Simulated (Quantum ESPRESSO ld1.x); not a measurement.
All-electron atom: the neon ion Ne8+ in 1s1.5 2s0.5 (fractional occupations, a model configuration). Calculated with ld1.x of Quantum ESPRESSO 7.5: scalar-relativistic Kohn-Sham, LDA (Slater exchange, Perdew-Wang correlation), spin-polarised, spherical densities, point nucleus; open shells are filled with parallel spins first.

Unscreened Slater integrals over Kohn-Sham orbitals (hartree). They are taken over the spin-up orbitals. Empty in this configuration: 2p.

F0(2s,2s): 1.3857
F0(2s,1s): 1.9354
G0(2s,1s): 0.19104
F0(2s,2p): 1.4747
G1(2s,2p): 0.83608
F0(1s,1s): 6.1051
F0(1s,2p): 2.1818
G1(1s,2p): 0.40219
F0(2p,2p): 1.6164
F2(2p,2p): 0.77710

Timing: the calculation behind this took 0.8 s of wall time on one thread of Intel Xeon at 2.6 GHz. The host was shared, so the time is rough.
